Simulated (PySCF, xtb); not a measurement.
Ga(H)2(OH)(PH3) (GaH6OP), SMILES P.[GaH2][OH] (of its parts, which are bonded in the computed structure), neutral, multiplicity 1.

Harmonic wavenumbers (cm⁻¹) from GFN2-xTB (xtb 6.7.1) at its own minimum, in rising order: 62, 105, 150, 192, 199, 220, 278, 362, 463, 540, 609, 710, 1059, 1078, 1110, 1691, 1743, 2318, 2371, 2380, 3722.

Question: What does PySCF with B3LYP-D3(BJ)/def2-SVP give at its own minimum? (An estimate is asked for; the answer gives what the named calculation found.)

Answer: 49, 106, 138, 217, 314, 335, 461, 499, 636, 658, 733, 813, 1002, 1119, 1120, 1928, 1964, 2415, 2448, 2463, 3848. Paired by order, the mean absolute difference is 99 cm⁻¹ and the zero-point energies are 30.5 and 33.3 kcal/mol.
